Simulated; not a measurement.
The same molecule with X = O, S, Se. PBE0-D4/def2-TZVP geometries, multiplicity 1. Each molecule was computed in one conformer, which needn't be the lowest.

Scalar relativity is left out up to krypton.

| X | molecule | mean X–C bond length / Å | mean X–Ga bond length / Å | HOMO–LUMO gap (PBE0/def2-TZVPP) / eV | LUMO energy (PBE/def2-TZVPP) / eV | HOMO energy (PBE0/def2-TZVPP) / eV |
| --- | --- | --- | --- | --- | --- | --- |
| O | `C[O][Ga]([F])[F]` | 1.417 | 1.750 | 7.07 | -2.68 | -8.74 |
| S | `C[S][Ga]([F])[F]` | 1.824 | 2.159 | 6.43 | -2.40 | -7.88 |

Question: Give the row for X = Se, `C[Se][Ga]([F])[F]`. (An estimate is asked.)

Answer: the program gave:
```csv
X,molecule,mean X–C bond length / Å,mean X–Ga bond length / Å,HOMO–LUMO gap (PBE0/def2-TZVPP) / eV,LUMO energy (PBE/def2-TZVPP) / eV,HOMO energy (PBE0/def2-TZVPP) / eV
Se,`C[Se][Ga]([F])[F]`,1.965,2.281,6.03,-2.44,-7.56
```

From O to Se the mean X–C bond length rises at each step, by 0.548 Å in all; the mean X–Ga bond length rises at each step, by 0.531 Å in all; the HOMO–LUMO gap (PBE0/def2-TZVPP) falls at each step, by 1.04 eV in all; the LUMO energy (PBE/def2-TZVPP) isn't monotonic: highest at S, lowest at O; the HOMO energy (PBE0/def2-TZVPP) rises at each step, by 1.18 eV in all. Bonds lengthen as the atom grows down the group.

Spin–orbit coupling is left out; it splits and shifts lone-pair levels of the heavy atoms by tenths of an eV.

Positive LUMOs are unbound, so they and the gaps depend on the basis.

Wall-clock times of runs on species here (8 atoms): PBE0-D4/def2-TZVPP single point (3 runs), 3.3 to 7 s each; PBE0-D4/def2-TZVP relaxation (3 runs), 43 s to 2 min each; PBE0-D4/def2-TZVP vibrational analysis (3 runs), 2.1 to 5.2 min each. They ran on 4 threads of Arm Neoverse V1 or Arm Neoverse V2 (where recorded). Some hosts were shared with other jobs. The program was a development build.
